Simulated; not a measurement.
Species: Ra25+. Configuration: [Kr] 4d10 4f13 5s2 5p1 5d1 (not the ground configuration).

Calculated with a radial shooting solver on a logarithmic mesh with Libxc functionals: scalar-relativistic Kohn-Sham, PW91, spin-polarised, spherical densities, finite nucleus; open shells are filled with parallel spins first (spin-orbit coupling, left out, can overturn this in heavy ions); Fermi nuclear charge, rms radius 5.7211 fm.

Energy parts (eV):
part                       energy
total                  -672076.15
kinetic                 777157.32
electron-nucleus      -1647962.93
Hartree                 209950.42
exchange-correlation    -11220.97

Orbitals (lengths in bohr, moments of r in powers of bohr; r(90%) holds 90 % of the orbital's charge):
| orbital | occ. | eigenvalue (eV) | r(90%) |
|---|---|---|---|
| 1s up | 1 | -104807.0 | 0.0269 |
| 1s down | 1 | -104806.7 | 0.0269 |
| 2s up | 1 | -19810.22 | 0.0954 |
| 2s down | 1 | -19809.73 | 0.0954 |
| 2p up | 3 | -16808.04 | 0.0921 |
| 2p down | 3 | -16807.51 | 0.0921 |
| 3s up | 1 | -5405.356 | 0.231 |
| 3s down | 1 | -5403.949 | 0.231 |
| 3p up | 3 | -4560.918 | 0.241 |
| 3p down | 3 | -4559.429 | 0.241 |
| 3d up | 5 | -3777.250 | 0.226 |
| 3d down | 5 | -3775.943 | 0.226 |
| 4s up | 1 | -1799.898 | 0.487 |
| 4s down | 1 | -1797.580 | 0.487 |
| 4p up | 3 | -1520.107 | 0.525 |
| 4p down | 3 | -1517.836 | 0.525 |
| 4d up | 5 | -1221.986 | 0.555 |
| 4d down | 5 | -1219.607 | 0.554 |
| 4f up | 7 | -901.7687 | 0.570 |
| 4f down | 6 | -899.1453 | 0.569 |
| 5s up | 1 | -811.8555 | 0.934 |
| 5s down | 1 | -806.6752 | 0.934 |
| 5p up | 1 | -712.7873 | 1.01 |
| 5p down | 0 | -707.3942 | 1.01 |
| 5d up | 1 | -599.4586 | 1.11 |
| 5d down | 0 | -594.2055 | 1.11 |
| 6s up | 0 | -467.9952 | 1.55 |
| 6s down | 0 | -464.7996 | 1.54 |
| 6p up | 0 | -422.5004 | 1.66 |
| 6p down | 0 | -418.9546 | 1.66 |

The highest occupied level is 5d up at -599.46 eV. The configuration is held as typed, so some empty levels lie below it. Summed over all electrons, <r^2> = 7.645 bohr^2, which gives a Langevin (diamagnetic) susceptibility term of -6.05 x 10^-6 cm^3/mol. Spin moment in Bohr magnetons: 3.

The run behind this took 0.31 s of wall time on one thread (processor not recorded).
